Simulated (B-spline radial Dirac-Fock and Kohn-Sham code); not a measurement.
# Energy-loss ionisation edge N2 of In

System: the free indium atom in the configuration [Kr] 4d10 5s2 5p1. Calculated with a radial finite-basis atomic code, using the first Born approximation with generalised oscillator strengths from a Dirac-Hartree-Slater potential (longitudinal and transverse terms; continuum final states only, so no white lines or fine structure). The edge is taken at 73.50 eV (tabulated value).

Edge shape dσ/dE in barn per eV:

```
E − edge (eV)  60 kV, 20 mrad  80 kV, 100 mrad  200 kV, 5 mrad
            1             376              387             130
            3             370              387             127
            6             348              376             118
           10             315              357             102
           15             290              353            86.4
           20             284              378            75.8
           30             262              413            59.2
           40             195              355            43.1
           50             132              267            31.0
           65            76.0              171            21.1
           80            51.7              121            16.4
          100            37.7             88.3            13.1
          125            29.4             68.3            10.6
          150            24.3             56.7            8.78
          200            17.1             41.9            6.10
          250            12.2             31.8            4.30
          300            8.78             24.6            3.08
```

For the first setting the maximum lies 1 eV above the edge. The intensity 300 eV above the edge is 2.3 % of the maximum.
